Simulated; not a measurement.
Reactions of `BOB[SiH2][AlH2]`.

Isolated molecules relaxed with PBE0-D4/def2-TZVP; ΔE leaves out vibrations. CCSD(T)/CBS adds triple-zeta CCSD(T) − MP2 to the extrapolated MP2 energy (def2 sets, frozen cores). This one scheme is used for every species. For Ge outer-core shells are correlated without core-valence functions, which leaves a few kJ/mol of doubt a bond. Scalar relativity is left out up to krypton. Each species was taken in one conformer, which may not be the lowest. Close contacts that the SMILES don't draw, and that count in the energies: H···Al 1.95 Å in `CB[NH][AlH2]`.

| reaction | CCSD(T)/CBS(def2) (eV) |
| --- | --- |
| `BOB[SiH2][AlH2]` + `[AlH2][CH2][GeH3]` → `[AlH2][CH]([AlH2])[GeH3]` + `BOB[SiH3]` | -0.20 |
| `BOB[SiH2][AlH2]` + `CS[SiH2]O` → `BO[SiH2]SC` + `OB[SiH2][AlH2]` | ? |
| `BOB[SiH2][AlH2]` + ethanol → `CB[SiH2][AlH2]` + `BOCO` | 1.19 |
| `BOB[SiH2][AlH2]` + `CSC=N` → `BN=CSC` + `OB[SiH2][AlH2]` | ? |
| `BOB[SiH2][AlH2]` + `OC1CC1` → `O[C]1([AlH2])CC1` + `BOB[SiH3]` | 0.27 |
| `BOB[SiH2][AlH2]` + `CBN` → `CB[NH][AlH2]` + `BOB[SiH3]` | -0.64 |
| `BOB[SiH2][AlH2]` + `N[SiH2]O[SiH3]` → `[AlH2][NH][SiH2]O[SiH3]` + `BOB[SiH3]` | ? |
| `BOB[SiH2][AlH2]` + `C[SiH](S)Cl` → `BS[SiH](C)Cl` + `OB[SiH2][AlH2]` | 0.21 |
| `BOB[SiH2][AlH2]` + `[CH3][AlH][OH]` → `B[O][AlH][CH3]` + `OB[SiH2][AlH2]` | -0.29 |
| `BOB[SiH2][AlH2]` + H₂ → BH₃ + `OB[SiH2][AlH2]` | 1.03 |

Fill in the missing values. (Best estimate.)

Computed: `BOB[SiH2][AlH2]` + `CS[SiH2]O` → `BO[SiH2]SC` + `OB[SiH2][AlH2]`: -0.22 eV; `BOB[SiH2][AlH2]` + `CSC=N` → `BN=CSC` + `OB[SiH2][AlH2]`: -0.03 eV; `BOB[SiH2][AlH2]` + `N[SiH2]O[SiH3]` → `[AlH2][NH][SiH2]O[SiH3]` + `BOB[SiH3]`: -0.95 eV.

Largest T1 diagnostic: 0.017, for `BOB[SiH2][AlH2]`.

Wall-clock times of runs on species here (2 to 13 atoms): PBE0-D4/def2-TZVP relaxation (24 runs), 0.15 s to 2.9 min each; PBE0-D4/def2-TZVP vibrational analysis (21 runs), 0.15 s to 4.4 min each. They ran on 2 to 4 threads of various AMD EPYC, Arm Neoverse and Intel Xeon processors (where recorded). Some hosts were shared, so the times are rough. The program was a development build.
